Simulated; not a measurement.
A set of 12 reactions (isomerisation), with CCSD(T)/CBS values in kJ/mol:

| reaction | ΔE |
| --- | --- |
| `C=NC#CC` → `C=CN1C=C1` | 177.5 |
| `CNB(C)[SiH3]` → `CBN[SiH2]C` | -136.2 |
| `CB1C[SiH2]1` → `B1C[SiH2]C1` | -110.9 |
| `NC1(O)C=C1` → `COC1=NC1` | -11.2 |
| `OC(F)B([SiH3])Cl` → `OCB(F)[SiH2]Cl` | -191.3 |
| `O[SiH](Cl)O[SiH2]Cl` → `O[SiH2][Si](O)(Cl)Cl` | 150.3 |
| `CCC[TeH]` → `CC(C)[TeH]` | -5.4 |
| `[CH3][In]([CH3])[OH]` → `CC[O][InH2]` | 111.7 |
| `[CH3][Al]([CH3])[BH][SiH3]` → `B[SiH2][CH2][AlH][CH3]` | -22.8 |
| `C[C](=N)[GeH2][OH]` → `C=C(N)[O][GeH3]` | 46.2 |
| `NB1NCO1` → `N=COBN` | 26.7 |
| `[GeH3][SiH2][SiH2][SiH2][GeH2][GeH3]` → `[SiH3][SiH2][GeH2][GeH2][GeH2][SiH3]` | -28.9 |

Calculated with an electronic-structure code (gas phase, PBE0-D4/def2-TZVP geometries, no zero-point term in ΔE). CCSD(T)/CBS is the MP2 limit (def2-TZVPP, def2-QZVPP) plus CCSD(T) − MP2 in def2-TZVPP, frozen cores. Functionals use def2-TZVPP. B3LYP here is the variant with VWN-RPA as its local correlation; programs differ in this. def2 core potentials past Kr. For Ge, In, Te outer-core shells are correlated without core-valence functions, which leaves a few kJ/mol of doubt a bond. Scalar relativity is left out up to krypton. One conformer a species, not always the lowest.

Q: Give the mean, mean absolute and largest difference (level minus CCSD(T)/CBS, kJ/mol) for: PBE0-D4, B3LYP-D4, ωB97X-V, ωB97M-V, B2PLYP, PBE, r2SCAN, PBE0, B3LYP, HF/def2-TZVPP, MP2/def2-TZVPP, HF/def2-QZVPP, SCS-MP2/def2-QZVPP, HF/CBS(def2). (An estimate is asked.)

A: The calculation gave: 
```
             level  mean  mean absolute  largest
           PBE0-D4  -0.3            8.6    -19.5
          B3LYP-D4  -1.8            8.7     18.5
           ωB97X-V  -2.4            6.3    -19.5
           ωB97M-V  -2.6            3.7    -13.1
            B2PLYP  -0.2            6.3     20.0
               PBE   1.6           12.8    -31.9
            r2SCAN  -0.9            7.1    -13.5
              PBE0   0.9            9.5    -19.8
             B3LYP   0.5           10.6     23.9
     HF/def2-TZVPP  -2.1           15.4     36.9
    MP2/def2-TZVPP  -0.5            5.7     11.4
     HF/def2-QZVPP  -2.2           15.7     35.5
SCS-MP2/def2-QZVPP  -0.8            4.7      9.3
      HF/CBS(def2)  -2.2           15.8     35.3
```

The largest T1 diagnostic in the set is 0.016, for `CC[O][InH2]` (customary mark 0.02).

CCSD(T)/CBS is a level of theory with its own doubt, and the functionals carry their triple-zeta basis error, so these figures describe this set and don't rank the functionals.

Wall times of runs on species here (10 to 20 atoms): PBE0-D4/def2-TZVPP single point (24 runs), 1.6 to 7.5 s each on 2 to 6 threads, plus one NVIDIA H100 GPU for 4 of the runs; B97M-V/def2-TZVPP single point (16 runs), 2.7 to 19 s each on 2 to 6 threads, plus one NVIDIA H100 GPU for 2 of the runs; MP2/def2-QZVPP single point (24 runs), 3 to 59 s each on 2 to 6 threads, plus one NVIDIA H100 GPU for 5 of the runs; CCSD(T)/def2-TZVPP single point (24 runs), 3.7 s to 20 min each on 2 to 6 threads, plus one NVIDIA H100 GPU for 5 of the runs. They ran on various AMD EPYC, Arm Neoverse and Intel Xeon processors (where recorded). Some hosts and some GPUs were shared, so the times are rough. The program was a development build.
